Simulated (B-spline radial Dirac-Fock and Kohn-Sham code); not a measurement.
Model: Dirac-Fock energy differences between relaxed states, corrected for Breit and QED terms. Program: a B-spline atomic structure program. Free atoms and ions in their tabulated ground configurations, energies from the vacuum level.

**Question.** Order these levels by binding energy, lowest first.
A. Fm³⁺ 3p1/2
B. Rn⁵⁺ 3p1/2
C. Tl⁷⁺ 3p1/2
D. Fr⁴⁺ 3d3/2
E. Sg⁺ 3d5/2
F. Ac⁺ 3d3/2

**Answer.** D (3181.6 eV), F (3387.0 eV), C (3537.4 eV), B (4224.3 eV), E (5310.3 eV), A (6822.8 eV).

Values without a named source are computed, but for edge energies of neutral atoms, which are taken from tables.
